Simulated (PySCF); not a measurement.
All values below come from B3LYP-D3(BJ)/def2-TZVP // B3LYP-D3(BJ)/def2-SVP in PySCF 2.14.0. All species are isolated molecules in the gas phase. One relaxed conformer stands for a flexible species; it need not be the lowest. B3LYP has the VWN-RPA correlation part, as in Gaussian. Excitations are Tamm–Dancoff values on a coarser integration grid. The basis has no diffuse functions, so Rydberg states are missing or too high.

Reference species (SMILES): `C[N](C)[Al]([N](C)C)[N](C)C` (neutral, multiplicity 1).

| Property | Result |
|---|---|
| brightest of the four lowest singlets (TDA) | 5.53 eV |
| HOMO | -5.71 eV |

Changed species: `[I][Al]([N](C)C)[I]` (C–N–Al–I torsion 0°) (2 of 3 N(CH3)2 replaced by I; the reference has 0 of 3 N(CH3)2 replaced by I).

Task: Give the shifts of the brightest of the four lowest singlets (TDA) and HOMO.

Result: the brightest of the four lowest singlets (TDA) decreases by 0.47 eV, to 5.06 eV; the HOMO falls by 0.89 eV, to -6.60 eV.
